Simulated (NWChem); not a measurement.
System: InNH₄Cl₂; SMILES of its parts N.[Cl][InH][Cl]

Here is an NWChem input.

```
start job
memory heap 200 mb stack 900 mb global 1100 mb
geometry units angstroms noautoz
  In    -0.154486    -0.003109     0.522777
  H     -0.584188    -0.146200     2.174398
  Cl     0.548255     2.074607    -0.401027
  Cl     0.742683    -1.845855    -0.687322
  N     -2.053085    -0.001280    -0.823146
  H     -2.011168     0.869600    -1.356437
  H     -2.976204    -0.079507    -0.397193
  H     -1.925954    -0.778640    -1.474440
end
basis spherical
  In library def2-svp
  H library def2-svp
  Cl library def2-svp
  N library def2-svp
end
ecp
  In library def2-ecp
end
dft
  xc r2scan
  iterations 200
end
task dft gradient
```

Parts of the log:

```
             Northwest Computational Chemistry Package (NWChem) 7.3.0
             --------------------------------------------------------

 C1  symmetry detected

                             Geometry "geometry" -> ""
                             -------------------------

 Output coordinates in angstroms (scale by  1.889725989 to convert to a.u.)

  No.       Tag          Charge          X              Y              Z
 ---- ---------------- ---------- -------------- -------------- --------------
    1 In                  49.0000    -0.13772740     0.00037790     0.50824847
    2 H                    1.0000    -0.76655235    -0.00070105     2.10121702
    3 Cl                  17.0000     0.78689816     1.96832406    -0.45943845
    4 Cl                  17.0000     0.78868763    -1.96738240    -0.45851894
    5 N                    7.0000    -1.86124683    -0.00306287    -1.05561188
    6 H                    1.0000    -1.70693428     0.82351439    -1.63659893
    7 H                    1.0000    -2.83108381    -0.00476615    -0.74078265
    8 H                    1.0000    -1.70301751    -0.83113239    -1.63345189

 Effective nuclear repulsion energy (a.u.)     600.7060240592

                                 NWChem DFT Module
                                 -----------------

 Summary of "ao basis" -> "ao basis" (spherical)
 ------------------------------------------------------------------------------
       Tag                 Description            Shells   Functions and Types
 ---------------- ------------------------------  ------  ---------------------
 In                         def2-svp                10       26   4s4p2d
 H                          def2-svp                 3        5   2s1p
 Cl                         def2-svp                 8       18   4s3p1d
 N                          def2-svp                 6       14   3s2p1d

            General Information
            -------------------
          SCF calculation type: DFT
          Wavefunction type:  closed shell.
          No. of atoms     :     8
          No. of electrons :    66
           Alpha electrons :    33
            Beta electrons :    33
          Charge           :     0
          Spin multiplicity:     1
          Use of symmetry is: off; symmetry adaption is: off
          Maximum number of iterations: 200
          AO basis - number of functions:    96
                     number of shells:    44
          Convergence on energy requested:  1.00D-06
          Convergence on density requested:  1.00D-05
          Convergence on gradient requested:  5.00D-04

              XC Information
              --------------
                      r^2SCAN Method XC Functional
               r^2SCAN metaGGA Exchange Functional  1.000
                     r^2SCAN Correlation Potential  1.000

             Grid Information
             ----------------
          Grid used for XC integration:  medium
          Radial quadrature: Mura-Knowles
          Angular quadrature: Lebedev.
          Tag              B.-S. Rad. Rad. Pts. Rad. Cut. Ang. Pts.
          ---              ---------- --------- --------- ---------
          In                  1.55      123          10.0       590
          H                   0.35       45          11.0       434
          Cl                  1.00       88          11.0       590
          N                   0.65       49          10.0       434
          Grid pruning is: on
          Number of quadrature shells:   528
          Spatial weights used:  Erf1

      Superposition of Atomic Density Guess
      -------------------------------------

 Sum of atomic energies:       -1192.93863792

      Non-variational initial energy
      ------------------------------

 Total energy =   -1164.875763
 1-e energy   =   -2318.827951
 2-e energy   =     833.778783
 HOMO         =      -0.371009
 LUMO         =       0.002952

   convergence    iter        energy       DeltaE   RMS-Dens  Diis-err
 ---------------- ----- ----------------- --------- --------- ---------
 d= 0,ls=0.0,diis     1  -1167.4044565703 -1.49D+03  1.68D-02  4.59D-01
 d= 0,ls=0.0,diis     2  -1167.3714878410  3.30D-02  1.05D-02  5.82D-01
 d= 0,ls=0.0,diis     3  -1167.4641328437 -9.26D-02  1.93D-03  3.44D-02
 d= 0,ls=0.0,diis     4  -1167.4689412756 -4.81D-03  4.04D-04  2.08D-03
 d= 0,ls=0.0,diis     5  -1167.4691259399 -1.85D-04  1.37D-04  4.09D-04
  Resetting Diis
 d= 0,ls=0.0,diis     6  -1167.4691733597 -4.74D-05  3.80D-05  8.96D-06
 d= 0,ls=0.0,diis     7  -1167.4691743948 -1.04D-06  1.96D-05  5.67D-07
 d= 0,ls=0.0,diis     8  -1167.4691743817  1.31D-08  1.01D-05  7.02D-07
 d= 0,ls=0.0,diis     9  -1167.4691744908 -1.09D-07  1.29D-06  9.77D-09

         Total DFT energy =    -1167.469174490765
      One electron energy =    -2322.101423030831
           Coulomb energy =      916.133769500606
    Exchange-Corr. energy =      -81.674925665379
 Nuclear repulsion energy =      320.173404704839

 Numeric. integr. density =       65.999997281932

                       DFT Final Molecular Orbital Analysis
                       ------------------------------------

 Vector   31  Occ=2.000000D+00  E=-2.611353D-01
              MO Center=  7.6D-01, -8.5D-04, -4.5D-01, r^2= 4.9D+00
   Bfn.  Coefficient  Atom+Function         Bfn.  Coefficient  Atom+Function
  ----- ------------  ---------------      ----- ------------  ---------------
    42      0.344765  3 Cl px                60     -0.345362  4 Cl px
    44      0.311836  3 Cl pz                62     -0.311629  4 Cl pz
    39      0.241811  3 Cl px                57     -0.242226  4 Cl px
    41      0.221192  3 Cl pz                59     -0.221030  4 Cl pz
    36      0.143005  3 Cl px                54     -0.143253  4 Cl px

 Vector   32  Occ=2.000000D+00  E=-2.563879D-01
              MO Center=  5.7D-01,  3.0D-02, -1.5D-01, r^2= 5.3D+00
   Bfn.  Coefficient  Atom+Function         Bfn.  Coefficient  Atom+Function
  ----- ------------  ---------------      ----- ------------  ---------------
    44      0.381057  3 Cl pz                62      0.376573  4 Cl pz
    41      0.276380  3 Cl pz                59      0.273185  4 Cl pz
    28     -0.213664  2 H  s                 27     -0.167560  2 H  s
    42     -0.164035  3 Cl px                38      0.162312  3 Cl pz
    56      0.160433  4 Cl pz                60     -0.159159  4 Cl px

 Vector   33  Occ=2.000000D+00  E=-2.557103D-01
              MO Center=  7.6D-01, -3.1D-02, -4.3D-01, r^2= 5.0D+00
   Bfn.  Coefficient  Atom+Function         Bfn.  Coefficient  Atom+Function
  ----- ------------  ---------------      ----- ------------  ---------------
    61      0.347001  4 Cl py                43      0.344575  3 Cl py
    58      0.248352  4 Cl py                40      0.246595  3 Cl py
    62     -0.236636  4 Cl pz                44      0.228301  3 Cl pz
    60      0.213306  4 Cl px                42     -0.209993  3 Cl px
    59     -0.168009  4 Cl pz                41      0.161968  3 Cl pz

 Vector   34  Occ=0.000000D+00  E=-4.274248D-02
              MO Center=  1.6D-01,  1.4D-03,  4.9D-01, r^2= 4.5D+00
   Bfn.  Coefficient  Atom+Function         Bfn.  Coefficient  Atom+Function
  ----- ------------  ---------------      ----- ------------  ---------------
     3      0.835287  1 In s                  4      0.559542  1 In s
    28     -0.482158  2 H  s                  1     -0.400673  1 In s
    43      0.330240  3 Cl py                61     -0.329937  4 Cl py
    70     -0.266268  5 N  s                 27     -0.255270  2 H  s
    35     -0.190698  3 Cl s                 53     -0.190198  4 Cl s

 Vector   35  Occ=0.000000D+00  E=-1.410036D-02
              MO Center= -9.9D-01, -4.0D-04,  1.9D-02, r^2= 6.2D+00
   Bfn.  Coefficient  Atom+Function         Bfn.  Coefficient  Atom+Function
  ----- ------------  ---------------      ----- ------------  ---------------
    70      0.807250  5 N  s                 14      0.535660  1 In px
    11      0.399563  1 In px                88     -0.359098  7 H  s
    69      0.282260  5 N  s                  4     -0.275692  1 In s
    16      0.250536  1 In pz                83     -0.225482  6 H  s
    93     -0.224549  8 H  s                 42     -0.164857  3 Cl px

 Vector   36  Occ=0.000000D+00  E= 2.374302D-02
              MO Center= -3.3D-01,  6.6D-04,  8.0D-01, r^2= 5.6D+00
   Bfn.  Coefficient  Atom+Function         Bfn.  Coefficient  Atom+Function
  ----- ------------  ---------------      ----- ------------  ---------------
    15      0.940527  1 In py                12      0.466376  1 In py
    35     -0.357867  3 Cl s                 53      0.358629  4 Cl s
    44     -0.192196  3 Cl pz                62      0.192145  4 Cl pz
    83     -0.169306  6 H  s                 42      0.166768  3 Cl px
    60     -0.166625  4 Cl px                93      0.166211  8 H  s

     Multipole analysis of the density
     ---------------------------------

     L   x y z        total         alpha         beta         nuclear
     -   - - -        -----         -----         ----         -------
     0   0 0 0      0.000000    -33.000000    -33.000000     66.000000

     1   1 0 0     -2.310324     -4.798901     -4.798901      7.287478
     1   0 1 0     -0.002215      0.008890      0.008890     -0.019995
     1   0 0 1     -0.424565     13.234022     13.234022    -26.892610

     2   2 0 0    -35.024531   -124.939848   -124.939848    214.855164
     2   1 1 0      0.015687     -0.019544     -0.019544      0.054774
     2   1 0 1      5.348891     -8.130636     -8.130636     21.610163
     2   0 2 0    -48.574446   -261.820550   -261.820550    475.066655
     2   0 1 1      0.008333      0.003332      0.003332      0.001669
     2   0 0 2    -39.291445    -74.457723    -74.457723    109.624000

            General Information
            -------------------
          SCF calculation type: DFT
          Wavefunction type:  closed shell.
          No. of atoms     :     8
          No. of electrons :    66
           Alpha electrons :    33
            Beta electrons :    33
          Charge           :     0
          Spin multiplicity:     1
          Use of symmetry is: off; symmetry adaption is: off
          Maximum number of iterations: 200
          AO basis - number of functions:    96
                     number of shells:    44
          Convergence on energy requested:  1.00D-06
          Convergence on density requested:  1.00D-05
          Convergence on gradient requested:  5.00D-04

              XC Information
              --------------
                      r^2SCAN Method XC Functional
               r^2SCAN metaGGA Exchange Functional  1.000
                     r^2SCAN Correlation Potential  1.000

             Grid Information
             ----------------
          Grid used for XC integration:  medium
          Radial quadrature: Mura-Knowles
          Angular quadrature: Lebedev.
          Tag              B.-S. Rad. Rad. Pts. Rad. Cut. Ang. Pts.
          ---              ---------- --------- --------- ---------
          In                  1.55      123          10.0       590
          H                   0.35       45          11.0       434
          Cl                  1.00       88          11.0       590
          N                   0.65       49          10.0       434
          Grid pruning is: on
          Number of quadrature shells:   528
          Spatial weights used:  Erf1

          Convergence Information
          -----------------------
          Convergence aids based upon iterative change in
          total energy or number of iterations.
          Levelshifting, if invoked, occurs when the
          HOMO/LUMO gap drops below (HL_TOL):  1.00D-02
          DIIS, if invoked, will attempt to extrapolate
          using up to (NFOCK): 10 stored Fock matrices.

                    Damping( 0%)  Levelshifting(0.5)       DIIS
                  --------------- ------------------- ---------------
          dE  on:    start            ASAP                start
          dE off:    2 iters        200 iters           200 iters

                            NWChem DFT Gradient Module
                            --------------------------

  charge          =   0.00
  wavefunction    = closed shell

                         DFT ENERGY GRADIENTS

    atom               coordinates                        gradient
                 x          y          z           x          y          z
   1 In     -0.260267   0.000714   0.960450    0.000845   0.000001  -0.001575
   2 H      -1.448574  -0.001325   3.970724   -0.000180  -0.000017   0.000454
   3 Cl      1.487022   3.719593  -0.868213   -0.000398  -0.000672   0.000496
   4 Cl      1.490404  -3.717814  -0.866475   -0.000418   0.000687   0.000507
   5 N      -3.517246  -0.005788  -1.994817   -0.001059   0.000002  -0.001577
   6 H      -3.225638   1.556217  -3.092724   -0.000019  -0.000891   0.000822
   7 H      -5.349973  -0.009007  -1.399876    0.001237  -0.000001   0.000032
   8 H      -3.218236  -1.570612  -3.086776   -0.000008   0.000891   0.000841
```

Level: r2SCAN/def2-SVP with def2 effective core potentials on In. Structure relaxed at the PBE0/def2-SVP level. Not confirmed as a minimum by frequencies. def2 effective core potentials on In; no spin-orbit coupling.
